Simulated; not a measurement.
**Abstraction of Br: CH3Br + C2H2F → CH3 + C2H2BrF**

Species: CH3Br (bromomethane) `CBr`, singlet; C2H2F `C=[C]F`, doublet; CH3 `[CH3]`, doublet; C2H2BrF `C=C(F)Br`, singlet. A radical takes Br: the energy is the difference in strength between two C–Br bonds in different surroundings.

Shapes, held fixed at every level: PBE0-D4/def2-TZVP. Programs: an electronic-structure code. Electronic energies: no zero-point or thermal term.

```json
{"level": "PBE-D4/def2-TZVPP", "kind": "GGA", "ΔE (kJ/mol)": "-27.9", "core time (sum over the molecules)": "14 s"}
{"level": "B3LYP-D4/def2-TZVPP", "kind": "global hybrid", "ΔE (kJ/mol)": "-30.4", "core time (sum over the molecules)": "21 s"}
{"level": "PBE0-D4/def2-TZVPP", "kind": "global hybrid", "ΔE (kJ/mol)": "-29.8", "core time (sum over the molecules)": "16 s"}
{"level": "r2SCAN0-D4/def2-TZVPP", "kind": "global hybrid", "ΔE (kJ/mol)": "-33.0", "core time (sum over the molecules)": "26 s"}
{"level": "wB97M-V/def2-TZVPP", "kind": "range-separated hybrid", "ΔE (kJ/mol)": "-33.2", "core time (sum over the molecules)": "56 s"}
{"level": "wB97X-V/def2-TZVPP", "kind": "range-separated hybrid", "ΔE (kJ/mol)": "-28.3", "core time (sum over the molecules)": "42 s"}
{"level": "B2PLYP/def2-TZVPP", "kind": "double hybrid", "ΔE (kJ/mol)": "-31.1", "core time (sum over the molecules)": "35 s"}
```

B2PLYP/def2-TZVPP gives ΔE = -31.1 kJ/mol; the levels span -33.2 to -27.9. The median of the levels is -30.4. No measured value is set beside it here. Spin contamination: C2H2F (⟨S²⟩ up to 0.93). Open shells run unrestricted unless RO is named. Relativity is left out for Br unless named. Correlated rows may include outer-core shells of Br, which these sets cover unevenly. Core time is wall time times threads, on shared x86 and Arm servers, and rough.

Time and hardware: 31 timed runs behind this (inputs of 4 to 6 atoms) took 0.35 to 32 s of wall time each (median 2.7 s), on 2 threads (processor not recorded). Among them: PBE0-D4/def2-TZVPP single point (4 runs, 4 to 6 atoms), 0.35 to 4.6 s each; B3LYP-D4/def2-TZVPP single point (4 runs, 4 to 6 atoms), 0.45 to 6 s each; wB97X-V/def2-TZVPP single point (4 runs, 4 to 6 atoms), 1.1 to 12 s each; PBE0-D4/def2-TZVP vibrational analysis (3 runs, 4 to 5 atoms), 3.1 to 32 s each. This isn't a like-for-like benchmark. The program was a development build.
